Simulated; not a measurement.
Species: Cu4+. Configuration: [Ar] 3d7.

Method: non-relativistic Kohn-Sham, r2SCAN, spin-unpolarised, spherical densities, point nucleus; meta-GGA in the generalised Kohn-Sham scheme; computed with a radial shooting solver on a logarithmic mesh with Libxc functionals.

Energy parts (Ry):
total: -3271.52644
kinetic: 3269.39152
electron-nucleus: -7702.58317
Hartree: 1291.67611
exchange-correlation: -130.01090

Orbitals (lengths in bohr, moments of r in powers of bohr; r(90%) holds 90 % of the orbital's charge):
orbital,occ.,eigenvalue (Ry),r(90%),<r^2>,<1/r>
1s,2,-650.0994,0.0942,0.003754,28.50
2s,2,-82.54764,0.368,0.06693,6.209
2p,6,-72.89059,0.339,0.05288,6.155
3s,2,-13.53898,1.06,0.5759,1.996
3p,6,-10.45613,1.12,0.6231,1.877
3d,7,-5.26135,1.33,0.7955,1.599
4s,0,-3.38466,2.80,4.207,0.6866
4p,0,-2.69046,3.17,5.351,0.6033

The highest occupied level is 3d at -71.584 eV. For comparison, the ionisation energy in NIST's Atomic Spectra Database is 80 eV (semi-empirical). In exact Kohn-Sham theory the highest level is minus the ionisation energy, but local and semilocal functionals leave it too shallow, through self-interaction and a potential that decays too fast; potentials with the right tail come closer. Summed over all electrons, <r^2> = 10.92 bohr^2, which gives a Langevin (diamagnetic) susceptibility term of -8.65 x 10^-6 cm^3/mol. The electron density at the nucleus is 1.663e+04 e/bohr^3. The density falls to 0.001 e/bohr^3 at r = 2.41 bohr.

Beside tabulated values, note that spin-unpolarised runs miss the spin-polarisation part of the exchange energy of open shells.

Cost: the calculation behind this took 0.05 s (wall time) on one thread (processor not recorded).
